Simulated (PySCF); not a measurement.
A side-by-side comparison of computed properties.

First species: C6H11OPS.
InChI=1S/C6H11OPS/c1-3-4-8(9)5-6(2)7/h3-4,8H,5H2,1-2H3/b4-3+

Second species: Os(C5H4Me)(CO)2(GeH3), C₈H₁₀GeO₂Os (singlet state).
Structure used (PBE0-D3(BJ)/def2-SVP), in Å, numbered top down from 1:
```xyz
22
C8H10GeO2Os angstrom
Os    -0.4844    0.0217   -0.5009
C      1.0266    0.8918    0.9894
C      2.1146    1.8616    0.6656
C     -0.2876    1.2088    1.4381
C     -0.9818   -0.0145    1.7285
C     -0.0911   -1.0899    1.4589
C      1.1413   -0.5429    0.9933
H      2.7736    1.4761   -0.1244
H      2.7341    2.0500    1.5573
H      1.7021    2.8221    0.3289
H     -0.6856    2.2149    1.5616
H     -1.9968   -0.1027    2.1108
H     -0.3125   -2.1490    1.5842
H      2.0303   -1.1092    0.7212
C      0.4575    0.2804   -2.0979
O      1.0871    0.4563   -3.0461
C     -2.0247    0.7548   -1.2823
O     -2.9749    1.2272   -1.7283
Ge    -1.2226   -2.1768   -1.4341
H     -2.3067   -2.8249   -0.5335
H     -0.0474   -3.1874   -1.4864
H     -1.8153   -2.1135   -2.8609
```

Levels: CAM-B3LYP/def2-SVPD for HOMO energy, LUMO energy, HOMO–LUMO gap and static isotropic polarisability; TDDFT CAM-B3LYP/def2-SVPD for lowest singlet excitation; TDA CAM-B3LYP/def2-SVPD for lowest triplet excitation (Tamm–Dancoff). Geometries: PBE0-D3(BJ)/def2-SVP. Each structure is a single optimised conformer of the isolated species (atoms past krypton carry core potentials, spin–orbit coupling is left out). Electronic properties by PySCF.

The conformers computed, where there is a choice (atom-mapped SMILES and torsion angles):
- `[CH3:1]/[CH:2]=[CH:3]/[P@H:4](=[S:5])[CH2:6][C:7]([CH3:8])=[O:9]`: C2–C3–P4–S5 1°, C3–P4–C6–C7 -167°, P4–C6–C7–C8 -94°

Which has the higher LUMO energy?

The second: 0.26 eV against -0.01 eV, a difference of 0.27 eV.

Which of the two has the higher static isotropic polarisability, and by how much?

The second: 160.1 au against 123.5 au, a difference of 36.6 au.

Which of the two has the higher HOMO energy, and by how much?

The second: -7.89 eV against -7.99 eV, a difference of 0.10 eV.

Which has the higher T1 energy?

The second: 4.28 eV against 3.89 eV, a difference of 0.39 eV.

Which of the two has the higher HOMO–LUMO gap, and by how much?

The second: 8.15 eV against 7.98 eV, a difference of 0.17 eV.

Which of the two has the higher S1 energy, and by how much?

The second: 4.50 eV against 4.44 eV, a difference of 0.06 eV.

On the first: The vertical singlet–triplet gap S1 − T1 is 0.55 eV (TDDFT singlet less Tamm–Dancoff triplet; S1: HOMO−2→LUMO, weight 0.48, beside HOMO−2→LUMO+1, weight 0.36; T1: HOMO−2→LUMO, weight 0.50, beside HOMO−2→LUMO+1, weight 0.34). In wavenumbers S1 is 35800 cm⁻¹ (1 eV = 8065.54 cm⁻¹).

On the second: In wavenumbers S1 is 36300 cm⁻¹ (1 eV = 8065.54 cm⁻¹). The polarisability is 23.73 Å³ as a volume (1 au = 0.148185 Å³). Atoms past krypton carry effective core potentials; spin–orbit coupling is left out.

Run times: of two timed runs behind this (TDDFT CAM-B3LYP/def2-SVPD; inputs of 20 to 22 atoms), the shorter took 2.7 min of wall time and the longer 13 min, on 1 to 2 threads of Arm Neoverse V2 or Intel Xeon 6975P-C. The hosts were shared, so the times are rough.
